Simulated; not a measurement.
The numbers below are computed, except where a source is named.
Species: Tc2+. Configuration: [Kr] 4d3 4f2 (not the ground configuration). Level of theory: scalar-relativistic Kohn-Sham, PBE, spin-polarised, spherical densities, finite nucleus; open shells are filled with parallel spins first (spin-orbit coupling, left out, can overturn this in heavy ions); Fermi nuclear charge, rms radius 4.4112 fm (a radial shooting solver on a logarithmic mesh with Libxc functionals).

Unscreened Slater integrals over Kohn-Sham orbitals (eV). They are taken over the spin-up orbitals. Empty in this configuration: 5s.

| integral | value |
|---|---|
| F0(4f,4f) | 5.9911 |
| F2(4f,4f) | 2.9538 |
| F4(4f,4f) | 1.8850 |
| F6(4f,4f) | 1.3671 |
| F0(4f,4d) | 7.8767 |
| F2(4f,4d) | 2.1968 |
| F4(4f,4d) | 1.1199 |
| G1(4f,4d) | 1.9141 |
| G3(4f,4d) | 1.1115 |
| G5(4f,4d) | 0.76328 |
| F0(4f,4p) | 8.0219 |
| F2(4f,4p) | 1.7042 |
| G2(4f,4p) | 0.85510 |
| G4(4f,4p) | 0.55971 |
| F0(4f,4s) | 8.0576 |
| G3(4f,4s) | 0.54825 |
| F0(4f,5s) | 7.1744 |
| G3(4f,5s) | 2.1581 |
| F0(4d,4d) | 16.815 |
| F2(4d,4d) | 8.5631 |
| F4(4d,4d) | 5.6472 |
| F0(4d,4p) | 18.669 |
| F2(4d,4p) | 9.3255 |
| G1(4d,4p) | 11.689 |
| G3(4d,4p) | 7.1817 |
| F0(4d,4s) | 19.267 |
| G2(4d,4s) | 8.5452 |
| F0(4d,5s) | 11.360 |
| G2(4d,5s) | 2.0624 |
| F0(4p,4p) | 21.346 |
| F2(4p,4p) | 11.274 |
| F0(4p,4s) | 22.275 |
| G1(4p,4s) | 15.161 |
| F0(4p,5s) | 11.815 |
| G1(4p,5s) | 0.96414 |
| F0(4s,4s) | 23.360 |
| F0(4s,5s) | 11.955 |
| G0(4s,5s) | 0.64203 |
| F0(5s,5s) | 9.5335 |

Derived for the open shells (J is the average intra-shell exchange parameter used in DFT+U). 4d: Racah B = F2/49 - 5 F4/441 = 0.1107 eV, C = 35 F4/441 = 0.4482 eV, C/B = 4.05, F4/F2 = 0.659, J = (F2 + F4)/14 = 1.015 eV. 4f: F4/F2 = 0.638, F6/F2 = 0.463, J = (286 F2 + 195 F4 + 250 F6)/6435 = 0.2415 eV.

The run behind this took 0.29 s of wall time on one thread of Arm Neoverse N1. The host was shared with other jobs, which can slow a run.
